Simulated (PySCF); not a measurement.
**What settings do to a single point of [La(NCS)2]+**

The sound run of [La(NCS)2]+ (singlet) uses PySCF 2.14.0, RKS r2SCAN, La lcecp-1-SVP with ECP46, N def2-SVP, C def2-SVP, S def2-SVP; non-relativistic Hamiltonian with scalar-relativistic core potentials where named; density fitting; no spin-orbit coupling, grid (50, 194), threshold 1e-8 Eh and 55 cycles, at the relaxed geometry:

```xyz
7

La   -0.6527   -1.6128    0.0000
N    -0.1563   -0.3862    1.7711
C     0.1556    0.3845    2.6699
S     0.5515    1.3628    3.8202
N    -0.1563   -0.3862   -1.7711
C     0.1556    0.3845   -2.6699
S     0.5515    1.3628   -3.8202
```

There La1 has a Mulliken charge of 1.51 e and the dipole about the centre of mass is 7.95 D. Each run below changes one thing and starts from free metal ions and neutral atoms unless it says otherwise; with 55 cycles, smearing, a level shift and second-order steps follow where DIIS fails, and their cycles count. Energy shifts count from the sound run. On f atoms grids over 110 angular points are at least (60, 302).

```json
{"change": "grid (15, 26)", "outcome": "converged", "cycles": "11", "energy shift (eV)": "9.73", "largest force component (eV/Å)": "2.04", "charge on La1 (e)": "1.49", "dipole about the centre of mass (D)": "7.86"}
```

**Question.** One further run converged with energy shift (eV) 1.56, largest force component (eV/Å) 4.84, charge on La1 (e) 1.40, dipole about the centre of mass (D) 6.81. Which change was it?
A. all coordinates × 0.94
B. start from a density of up to 30 smeared cycles (not counted)
C. spin (2S) set to 1, limit 73 cycles

**Answer.** A.

**Question.** And the other changes listed?

**Answer.** 
```json
{"change": "spin (2S) set to 1, limit 73 cycles", "outcome": "refused", "cycles": "–", "energy shift (eV)": "–", "largest force component (eV/Å)": "–", "charge on La1 (e)": "–", "dipole about the centre of mass (D)": "–"}
{"change": "start from a density of up to 30 smeared cycles (not counted)", "outcome": "converged", "cycles": "9", "energy shift (eV)": "0.0000", "largest force component (eV/Å)": "0.02", "charge on La1 (e)": "1.51", "dipole about the centre of mass (D)": "7.94"}
```

Unsound on purpose, so not properties of the compound: grid (15, 26).

Forces carry noise of the integration grid, about 0.01 to 0.03 eV/Å.

No frequency check is given that shows the relaxed geometry to be a minimum.

Run times: 5 of the runs behind this (PySCF; inputs of 7 atoms) took 5.4 s to 3.3 min of wall time each (median 9.6 s), on 2 threads of Intel Xeon Platinum 8488C (Sapphire Rapids). The hosts were shared with other jobs.
